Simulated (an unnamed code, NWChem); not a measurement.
Errors in the atomisation enthalpy at 298 K

6 molecules; the atomisation enthalpy at 298 K in kJ/mol, computed less measured. Shapes, held fixed at every level: PBE0-D4/def2-TZVP. Flexible molecules stand in one conformer, not always the lowest. Thermal terms are harmonic and unscaled (B3LYP/6-31G*, PBE0-D4/def2-TZVP); the spin-orbit lowering of the free atoms is taken from their spectra. Programs: unnamed code, NWChem 7.3.0. Measured values: Active Thermochemical Tables, CRC Handbook of Chemistry and Physics.

Levels: A = r2SCAN/6-31G* (spherical functions); B = wB97X-V/def2-TZVPP; C = MP2/6-31G* (spherical functions).

```
                molecule  from tabulated heats    A   B     C
    C2H5Br (SMILES CCBr)                  2699   +2  -4  -229
 C3H6O2 (methyl acetate)                  4370  +11   0  -299
C3H7Cl (1-chloropropane)                  3930   +2  +1  -321
      C4H8 (cyclobutane)                  4584   +6  +6  -348
   C4H8O (butyraldehyde)                  5066   +6  +1  -366
  C4H10S (1-butanethiol)                  5412  -10  +9  -478
```

(1) Sum up the errors.

Results:

(1) 
```json
{"level": "r2SCAN/6-31G* (spherical functions)", "kind": "meta-GGA", "mean error": "+2.8", "mean absolute error": "6.2", "worst case": "C3H6O2"}
{"level": "wB97X-V/def2-TZVPP", "kind": "range-separated hybrid", "mean error": "+2.2", "mean absolute error": "3.5", "worst case": "C4H10S"}
{"level": "MP2/6-31G* (spherical functions)", "kind": "perturbation theory", "mean error": "-340.2", "mean absolute error": "340.2", "worst case": "C4H10S"}
```

On this set wB97X-V/def2-TZVPP has the smallest mean absolute error and MP2/6-31G* (spherical functions) the largest. r2SCAN/6-31G* (spherical functions) is too high in 5 of 6; wB97X-V/def2-TZVPP is too high in 4 of 6; MP2/6-31G* (spherical functions) is too low in 6 of 6. The heats of C3H7Cl come from older tables and can be uncertain by 10 kJ/mol or more. For MP2/6-31G* (spherical functions) the error grows with the size of the molecule. Correlated wave functions converge slowly with the basis. Relativity is left out for Br. Outer-core shells of Br are correlated, in sets that cover them unevenly. The set is small.

Run times: 69 timed runs behind this, on 1 to 4 threads of various AMD EPYC, Arm Neoverse and Intel Xeon processors (where recorded). Among them: wB97X-V/def2-TZVPP single point in the unnamed code (6 runs, 8 to 15 atoms), 5.5 to 12 s each on 2 to 4 threads; PBE0-D4/def2-TZVP vibrational analysis in the unnamed code (5 runs, 8 to 15 atoms), 40 s to 4.7 min each on 2 to 4 threads. Some hosts were shared, so the times are rough. The unnamed code was a development build.
